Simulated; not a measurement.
**Reading a saddle point**

A first-order saddle point of C$_{3}$H$_{12}$BN, closed shell, PBE0-D4/def2-TZVP, with one imaginary mode of 1400i cm⁻¹:

```
17
angstrom
B -0.0993 0.1437 -0.1398
C 0.7658 -0.9731 1.0832
C 0.6175 -0.0958 -1.5407
C -1.6550 -0.1590 0.0091
H 0.6952 0.3936 1.0354
N 0.3018 1.5392 0.5053
H 1.8591 -1.0216 1.0947
H 0.3805 -1.0625 2.1036
H 0.4137 -1.8441 0.5320
H 0.4718 -1.1117 -1.9190
H 0.1967 0.5871 -2.2881
H 1.6979 0.0858 -1.5122
H -2.0290 -0.0178 1.0295
H -2.2229 0.5199 -0.6379
H -1.9154 -1.1780 -0.2911
H -0.4305 2.0779 0.9395
H 0.9521 2.1164 -0.0035
```

Program: an electronic-structure code. Basis: def2-TZVPP and def2-QZVPP. Cores are frozen in the correlated methods. Extrapolation: Hartree–Fock as exp(−7.88 √X), correlation as X^−2.97.

Problem. Which contacts change along the imaginary mode, and what lies on either side? (Judge from chemistry; the calculation decides.)

Solution. The calculation gives: The step is C₃H₉B ([CH3][B]([CH3])[CH3]) + NH₃ → C₂H₈BN ([CH3][B]([CH3])[NH2]) + CH₄, with the molecules in contact on both sides. Shortening one way: B1–N6, C2–H5; lengthening the same way: B1–C2, H5–N6.
```
 pair  one side (Å)  saddle (Å)  other side (Å)
B1–N6          1.67        1.59            1.40
C2–H5          2.79        1.37            1.09
B1–C2          1.62        1.87            3.76
H5–N6          1.02        1.32            3.02
```

Problem. Which side is lower, and how far does the saddle lie above each? (Judge from chemistry; the value comes from the calculation.)

Solution. Computed: The side with B1–N6, C2–H5 short is lower by 0.670 eV; the saddle lies 2.463 eV above it and 1.792 eV above the other (CCSD(T) at an estimated basis limit (MP2 extrapolated from triple and quadruple zeta, plus CCSD(T) − MP2 in triple zeta); electronic energies).

T1 diagnostic: at most 0.010. The end structure is not quite a true minimum (one mode of 30i cm⁻¹).

The step is the kind of exchange with an N–H group that builds nitride films in atomic layer and chemical vapour deposition.

Labels in which every atom is bracketed show which atoms are joined, not bond orders.

For scale, one of the runs: CCSD(T)/def2-TZVPP, 323 basis functions, launched by `dft run in.yaml --threads 8 --pin off --events-out ev --progress --plain --max-ram 19148MiB`. The run took 49 s on 8 CPU threads of an Intel Xeon 6975P-C (shared host), with 16 GiB of host memory at its peak.
